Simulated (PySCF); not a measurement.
C$_{3}$H$_{10}$AlNO, singlet, geometry from GFN2-xTB (such geometries of metal compounds can be far from the true shape); HF/6-31G, IEF-PCM(n-hexane) (PySCF).

PySCF was given this input:
```python
from pyscf import gto, scf, solvent

mol = gto.Mole()
mol.atom = '''
    Al   -0.013624    0.089063    0.268581
    C     0.764259    0.589917   -1.515857
    C     1.544000    1.905908   -1.496660
    H    -0.036459    0.654797   -2.262287
    H     1.420632   -0.213586   -1.870956
    H     2.373614    1.853463   -0.794629
    H     0.902819    2.730739   -1.192713
    H     1.948890    2.136815   -2.483398
    O    -0.887416   -1.312024    0.339531
    C    -1.631119   -2.486686    0.437576
    H    -1.934613   -2.659282    1.473668
    H    -2.528131   -2.416681   -0.183772
    H    -1.034770   -3.338711    0.099900
    N     0.217347    1.097702    1.721187
    H     0.733550    1.963416    1.768886
    H    -0.153363    0.888655    2.638837
'''
mol.basis = '6-31g'
mol.charge = 0
mol.spin = 0
mol.verbose = 4
mol.build()

mf = scf.RHF(mol)
mf = mf.PCM()
mf.with_solvent.method = 'IEF-PCM'
mf.with_solvent.eps = 1.8819
mf.kernel()
mf.analyze()
```

It wrote (shortened):

```
PySCF version 2.14.0

[INPUT] verbose = 4
[INPUT] num. atoms = 16
[INPUT] num. electrons = 56
[INPUT] charge = 0
[INPUT] spin (= nelec alpha-beta = 2S) = 0
[INPUT] symmetry False subgroup None
[INPUT] Mole.unit = angstrom
[INPUT] Symbol           X                Y                Z      unit          X                Y                Z       unit  Magmom
[INPUT]  1 Al    -0.013624000000   0.089063000000   0.268581000000 AA   -0.025745628721   0.168304677832   0.507544532262 Bohr   0.0
[INPUT]  2 C      0.764259000000   0.589917000000  -1.515857000000 AA    1.444240198234   1.114781566225  -2.864554574005 Bohr   0.0
[INPUT]  3 C      1.544000000000   1.905908000000  -1.496660000000 AA    2.917737136328   3.601644138618  -2.828277501592 Bohr   0.0
[INPUT]  4 H     -0.036459000000   0.654797000000  -2.262287000000 AA   -0.068897524776   1.237386997187  -4.275102845164 Bohr   0.0
[INPUT]  5 H      1.420632000000  -0.213586000000  -1.870956000000 AA    2.684605403793  -0.403619044041  -3.535594431112 Bohr   0.0
[INPUT]  6 H      2.373614000000   1.853463000000  -0.794629000000 AA    4.485480385433   3.502537452015  -1.501631180637 Bohr   0.0
[INPUT]  7 H      0.902819000000   2.730739000000  -1.192713000000 AA    1.706080650054   5.160348827669  -2.253900915208 Bohr   0.0
[INPUT]  8 H      1.948890000000   2.136815000000  -2.483398000000 AA    3.682868346904   4.037995128862  -4.692942078293 Bohr   0.0
[INPUT]  9 O     -0.887416000000  -1.312024000000   0.339531000000 AA   -1.676973198557  -2.479366028856   0.641620600800 Bohr   0.0
[INPUT] 10 C     -1.631119000000  -2.486686000000   0.437576000000 AA   -3.082368186574  -4.699155497790   0.826898798683 Bohr   0.0
[INPUT] 11 H     -1.934613000000  -2.659282000000   1.473668000000 AA   -3.655888727023  -5.025314667986   2.784828918536 Bohr   0.0
[INPUT] 12 H     -2.528131000000  -2.416681000000  -0.183772000000 AA   -4.777475197023  -4.566865220440  -0.347278749364 Bohr   0.0
[INPUT] 13 H     -1.034770000000  -3.338711000000   0.099900000000 AA   -1.955431901916  -6.309249399073   0.188783639844 Bohr   0.0
[INPUT] 14 N      0.217347000000   1.097702000000   1.721187000000 AA    0.410726303996   2.074356146387   3.252572039162 Bohr   0.0
[INPUT] 15 H      0.733550000000   1.963416000000   1.768886000000 AA    1.386208598675   3.710318508589   3.342710085577 Bohr   0.0
[INPUT] 16 H     -0.153363000000   0.888655000000   2.638837000000 AA   -0.289814067642   1.679314569225   4.986679217369 Bohr   0.0

nuclear repulsion = 287.996229760941
number of shells = 52
number of NR pGTOs = 196
number of NR cGTOs = 78
basis = 6-31g
ecp = {}

******** <class 'pyscf.solvent._attach_solvent.PCMRHF'> ********
method = PCMRHF
initial guess = minao
damping factor = 0
level_shift factor = 0
DIIS = <class 'pyscf.scf.diis.CDIIS'>
diis_start_cycle = 1
diis_space = 8
diis_damp = 0
SCF conv_tol = 1e-09
SCF conv_tol_grad = None
SCF max_cycles = 50
direct_scf = True
direct_scf_tol = 1e-13
******** <class 'pyscf.solvent.pcm.PCM'> (In testing) ********

WARN: PCM is an experimental feature. It is still in testing.
Features and APIs may be changed in the future.

lebedev_order = 29 (302 grids per sphere)
eps = 1.8819
frozen = False
Set gradient conv threshold to 3.16228e-05
Initial guess from minao.
PCM E_diel = -0.000309747858219988
Solvent Energy = -0.000309747858219988
init E= -491.172429349569
  HOMO = -0.283440687738427  LUMO = 0.0215312583516964  gap/eV = 8.29871
PCM E_diel = -0.00348831855015375
Solvent Energy = -0.00348831855015375
cycle= 1 E= -490.523587662131  delta_E= 0.649  |g|=  0.6  |ddm|= 3.28
  HOMO = -0.331000267887833  LUMO = 0.140266248453769  gap/eV = 12.82382
PCM E_diel = -0.00251920210384162
Solvent Energy = -0.00251920210384162
cycle= 2 E= -490.591768670263  delta_E= -0.0682  |g|= 0.352  |ddm|= 0.706
  HOMO = -0.373202585075806  LUMO = 0.130162686400739  gap/eV = 13.69727
PCM E_diel = -0.00279989530322695
Solvent Energy = -0.00279989530322695
cycle= 3 E= -490.615952733431  delta_E= -0.0242  |g|= 0.0525  |ddm|= 0.27
  HOMO = -0.374761240728998  LUMO = 0.130700455577603  gap/eV = 13.75431
PCM E_diel = -0.00277118067664749
Solvent Energy = -0.00277118067664749
cycle= 4 E= -490.616974024382  delta_E= -0.00102  |g|= 0.0109  |ddm|= 0.089
  HOMO = -0.375202108309146  LUMO = 0.131021909296578  gap/eV = 13.77506
PCM E_diel = -0.00278074862054561
Solvent Energy = -0.00278074862054561
cycle= 5 E= -490.617018593268  delta_E= -4.46e-05  |g|= 0.00334  |ddm|= 0.0165
  HOMO = -0.375328632564255  LUMO = 0.131032339025901  gap/eV = 13.77878
PCM E_diel = -0.00278628728039902
Solvent Energy = -0.00278628728039902
cycle= 6 E= -490.617025195921  delta_E= -6.6e-06  |g|= 0.0011  |ddm|= 0.00847
  HOMO = -0.375438173620498  LUMO = 0.131029914925945  gap/eV = 13.78170
PCM E_diel = -0.00278679664369644
Solvent Energy = -0.00278679664369644
cycle= 7 E= -490.617025932768  delta_E= -7.37e-07  |g|= 0.000354  |ddm|= 0.00257
  HOMO = -0.375493315751503  LUMO = 0.131009377569197  gap/eV = 13.78264
PCM E_diel = -0.00278775284160221
Solvent Energy = -0.00278775284160221
cycle= 8 E= -490.617026037057  delta_E= -1.04e-07  |g|= 5.35e-05  |ddm|= 0.00121
  HOMO = -0.375484820590872  LUMO = 0.131014738306752  gap/eV = 13.78256
PCM E_diel = -0.00278783383585077
Solvent Energy = -0.00278783383585077
cycle= 9 E= -490.617026039386  delta_E= -2.33e-09  |g|= 1.09e-05  |ddm|= 0.000186
  HOMO = -0.37548421484245  LUMO = 0.13101437288688  gap/eV = 13.78253
PCM E_diel = -0.00278784622373947
Solvent Energy = -0.00278784622373947
cycle= 10 E= -490.617026039454  delta_E= -6.84e-11  |g|= 4.07e-06  |ddm|= 2.84e-05
  HOMO = -0.37548467751445  LUMO = 0.131014306977438  gap/eV = 13.78254
PCM E_diel = -0.00278784947708239
Solvent Energy = -0.00278784947708239
Extra cycle  E= -490.617026039463  delta_E= -9.32e-12  |g|= 1.76e-06  |ddm|= 6.37e-06
converged SCF energy = -490.617026039463
**** SCF Summaries ****
Total Energy =                        -490.617026039463326
Nuclear Repulsion Energy =             287.996229760941446
One-electron Energy =                -1248.085621596772171
Two-electron Energy =                  469.475153645844443
Two-electron Coulomb Energy =          521.734707654210865
DFT Exchange-Correlation Energy =      -52.259554008366422
HOMO-LUMO gap [eV] =                    13.782539385746768
**** MO energy ****
MO #1   energy= -58.4676732043556  occ= 2
MO #2   energy= -20.5141454972215  occ= 2
MO #3   energy= -15.5128947881821  occ= 2
MO #4   energy= -11.2698362866053  occ= 2
MO #5   energy= -11.2073144704785  occ= 2
MO #6   energy= -11.1911217334537  occ= 2
MO #7   energy= -4.8913341251463   occ= 2
MO #8   energy= -3.20625265684026  occ= 2
MO #9   energy= -3.20620881916014  occ= 2
MO #10  energy= -3.20386455150228  occ= 2
MO #11  energy= -1.30253511297954  occ= 2
MO #12  energy= -1.09066737514277  occ= 2
MO #13  energy= -1.00286637350423  occ= 2
MO #14  energy= -0.914650526754954 occ= 2
MO #15  energy= -0.816473135297572 occ= 2
MO #16  energy= -0.639046389516814 occ= 2
MO #17  energy= -0.620060937304332 occ= 2
MO #18  energy= -0.60766485240791  occ= 2
MO #19  energy= -0.606771867034909 occ= 2
MO #20  energy= -0.587315013788639 occ= 2
MO #21  energy= -0.572244080594454 occ= 2
MO #22  energy= -0.544304994391184 occ= 2
MO #23  energy= -0.49014456880339  occ= 2
MO #24  energy= -0.471695507668293 occ= 2
MO #25  energy= -0.433227383723539 occ= 2
MO #26  energy= -0.431521220759964 occ= 2
MO #27  energy= -0.383577682379112 occ= 2
MO #28  energy= -0.37548467751445  occ= 2
MO #29  energy= 0.131014306977438  occ= 0
MO #30  energy= 0.134974347988818  occ= 0
MO #31  energy= 0.185187200418139  occ= 0
MO #32  energy= 0.197867773265343  occ= 0
MO #33  energy= 0.270662258202299  occ= 0
MO #34  energy= 0.287729686383844  occ= 0
MO #35  energy= 0.299320710205095  occ= 0
MO #36  energy= 0.31221395312199   occ= 0
 ** Mulliken pop on meta-lowdin orthogonal AOs  **
 ** Mulliken pop  **
 ** Mulliken atomic charges  **
charge of    0Al =      1.09888
charge of    1C =     -0.47556
charge of    2C =     -0.27529
charge of    3H =      0.09659
charge of    4H =      0.09653
charge of    5H =      0.08736
charge of    6H =      0.08746
charge of    7H =      0.09092
charge of    8O =     -0.71218
charge of    9C =     -0.03160
charge of   10H =      0.09299
charge of   11H =      0.09480
charge of   12H =      0.09494
charge of   13N =     -0.79137
charge of   14H =      0.22363
charge of   15H =      0.22190
Dipole moment(X, Y, Z, Debye): -0.28094, -0.13665,  0.74667
```
